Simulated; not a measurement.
Values are calculated unless marked as measured or tabulated.
The nuclear charge of neutral californium is varied continuously with 98 electrons held in [Rn] 5f10 7s2. Code: a radial shooting solver on a logarithmic mesh with Libxc functionals. Model: scalar-relativistic Kohn-Sham, BLYP, spin-polarised, spherical densities, finite nucleus; open shells are filled with parallel spins first (spin-orbit coupling, left out, can overturn this in heavy ions); Fermi nuclear charge, rms radius 5.84 fm (estimated from 0.836 A^(1/3) + 0.57 fm). By the Hellmann-Feynman theorem dE/dZ = E(electron-nucleus)/Z, the electronic potential at the nucleus (averaged over a nucleus of fixed radius). The scalar-relativistic energy here is not variational (the density holds large components alone), so the two differ by a part that grows with Z.

| Z | E (hartree) | E(electron-nucleus)/Z (hartree) | HOMO | e(HOMO) (eV) | <r> HOMO (bohr) |
|---|---|---|---|---|---|
| 97.75 | -32696.5949 | -856.450 | 5f | -0.008 | 1.287 |
| 98 | -32914.3795 | -860.351 | 5f | -2.627 | 1.235 |
| 98.25 | -33133.1747 | -864.258 | 7s | -5.369 | 3.787 |
| 98.5 | -33352.9829 | -868.175 | 7s | -7.061 | 3.625 |
| 98.75 | -33573.8069 | -872.103 | 7s | -8.856 | 3.487 |
| 99 | -33795.6499 | -876.042 | 7s | -10.748 | 3.365 |

The central difference of E at Z = 98 is -873.160 hartree, to compare with the third column; the second derivative is -16.2 hartree.

Time and hardware: 6 timed runs behind this took 0.46 to 1.7 s of wall time each (median 0.48 s), on one thread (processor not recorded).
